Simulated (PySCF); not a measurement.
Li2, charge +1, doublet, at a GFN2-xTB geometry (such geometries of metal compounds can be far from the true shape) (a state made from the parent by changing its charge; the spin is typed, not shown lowest), with bond 1-2 at 3.0 times its length.

Input for PySCF:
```python
from pyscf import gto, scf, dft

mol = gto.M(
    atom='''
Li    0.000000    0.000000   -6.851609
Li    0.000000    0.000000    1.370322
''',
    basis='6-31g',
    charge=1,
    spin=1,
    verbose=5,
)

mf = dft.UKS(mol)
mf.xc = 'b3lyp'
mf.kernel()
mo_i, mo_e, stable_i, stable_e = mf.stability(internal=True, external=False, return_status=True, nroots=6, tol=1e-6)
print('internally stable:', stable_i, ' externally stable:', stable_e)
if not stable_i:
    umf = mf.copy()
    umf.scf_summary = {}
    umf.kernel(umf.make_rdm1(mo_i, mf.mo_occ))
```

**Question.** What does this run give for the total energy, <S^2>, Mulliken (on the basis functions themselves) charges in atom order, number of basis functions?

**Answer.** 
| Property | Value |
|---|---|
| total energy | -14.798736 Ha |
| <S^2> | 0.750 |
| Mulliken (on the basis functions themselves) charges in atom order | Li1 0.50, Li2 0.50 |
| number of basis functions | 18 |

These values belong to the state on which the SCF converged, which isn't shown to be the lowest. B3LYP's delocalisation error makes the energy of such a stretched one-electron bond, with its charge shared by two distant atoms, too low against separate Li and Li+.
